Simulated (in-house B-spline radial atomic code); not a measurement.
Removal energies of one electron outside the [He] 2s2 2p6 core along the 11-electron series, with the parts due to correlation (partial-wave tail included) and to Breit and QED terms, both contained in the total; recoil is left out. Computed with an all-electron radial atomic-structure program (B-spline basis): frozen-core Dirac-Hartree-Fock with a screened correlation potential.

For ions that NIST doesn't list, the configuration is carried over from the isoelectronic series.

```tsv
ion	Z	removal energy of 4s1/2 (eV)	correlation part of 4s1/2 (eV)	Breit and QED part of 4s1/2 (eV)	removal energy of 3p3/2 (eV)	correlation part of 3p3/2 (eV)	Breit and QED part of 3p3/2 (eV)
Cf87+	98	7685.4	0.51204	-13.229	12538	1.0647	-16.822
Es88+	99	7883.18	0.5166	-13.773	12830.6	1.0648	-17.413
Fm89+	100	8084.59	0.52333	-14.334	13127	1.0662	-18.017
Md90+	101	8289.83	0.52823	-14.915	13427.1	1.0663	-18.636
No91+	102	8498.93	0.53542	-15.514	13731	1.0674	-19.27
Lr92+	103	8711.87	0.54075	-16.129	14038.7	1.0677	-19.919
Rf93+	104	8928.96	0.54626	-16.765	14350.3	1.0677	-20.582
Db94+	105	9150.21	0.55194	-17.422	14665.7	1.0677	-21.261
Sg95+	106	9375.72	0.55781	-18.097	14985	1.0677	-21.954
Bh96+	107	9605.6	0.56433	-18.792	15308.1	1.0692	-22.664
Hs97+	108	9840.03	0.57068	-19.509	15635.2	1.0692	-23.389
Mt98+	109	10078.8	0.57694	-20.238	15966.1	1.069	-24.131
Ds99+	110	10322.3	0.58443	-20.988	16301.1	1.0708	-24.889
Rg100+	111	10571	0.59144	-21.763	16640	1.0708	-25.664
Cn101+	112	10824.5	0.59859	-22.553	16982.9	1.0707	-26.455
Fl103+	114	11347.2	0.61379	-24.19	17680.7	1.0708	-28.091
Mc104+	115	11616.8	0.62194	-25.037	18035.7	1.0711	-28.934
Lv105+	116	11892	0.63294	-25.897	18394.7	1.0719	-29.797
Ts106+	117	12173.1	0.64575	-26.774	18757.9	1.0727	-30.677
Og107+	118	12460.2	0.65517	-27.664	19125.2	1.0728	-31.577
```

Run times: 19 timed runs behind this took 12 to 45 s of wall time each (median 25 s), on one thread (processor not recorded).
